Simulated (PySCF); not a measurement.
## Core levels of `[O+]#[C-]->[Ag][OH]`, CHAgO₂

Geometry:
```csv
atom,x (Å),y (Å),z (Å)
Ag1,-0.043,0.108,-0.169
C2,-0.041,0.216,1.791
O3,-0.028,0.251,2.920
O4,-0.073,0.072,-2.123
H5,0.260,-0.758,-2.480
```

Level of theory for the core levels: PBE/pcJ-1 (dyall-v2z on Ag), gas phase, Gaussian nuclear model, structure from PBE0-D3(BJ)/def2-SVP (PySCF 2.14 with density-fitted X2C routines).

Spinor energies are not binding energies: they lack relaxation and carry the functional's self-interaction error, while the splittings of deep shells compare well with spectra.

Problem. List the spinor energies −ε of Ag1 between 25 eV and 9 keV with their spin–orbit splittings (two-component X2C with spin–orbit coupling (screened-nuclear two-electron part)).

Solution. 
| shell | −ε (eV) | splitting (eV) |
| --- | --- | --- |
| 2s | 3725.1 |  |
| 2p1/2 | 3461.1 | 174.10 |
| 2p3/2 | 3287.0 |  |
| 3s | 684.5 |  |
| 3p1/2 | 579.7 | 30.85 |
| 3p3/2 | 548.9 |  |
| 3d3/2 | 363.6 | 6.10 |
| 3d5/2 | 357.5 |  |
| 4s | 96.64 |  |
| 4p1/2 | 63.67 | 5.11 |
| 4p3/2 | 58.56 |  |

Problem. What binding energies does ΔSCF with one localised hole give?

Solution. 
```csv
atom,line,binding energy (eV),−ε less binding energy (eV),partner line (eV)
Ag1,3d5/2,374.15,-16.70,3d3/2 380.25
```

−ε falls short of the binding energy where the functional's self-interaction lifts the orbital by more than relaxation lowers the ion. The partner line adds the orbital splitting. Absolute values are off by a few eV, shifts between compounds are better.

Time and hardware: the PySCF run behind this (5 atoms in its input) needed 45 s (wall time) on one thread of Arm Neoverse N1, with a peak memory of 0.72 GiB. The host was shared, so the time is rough.
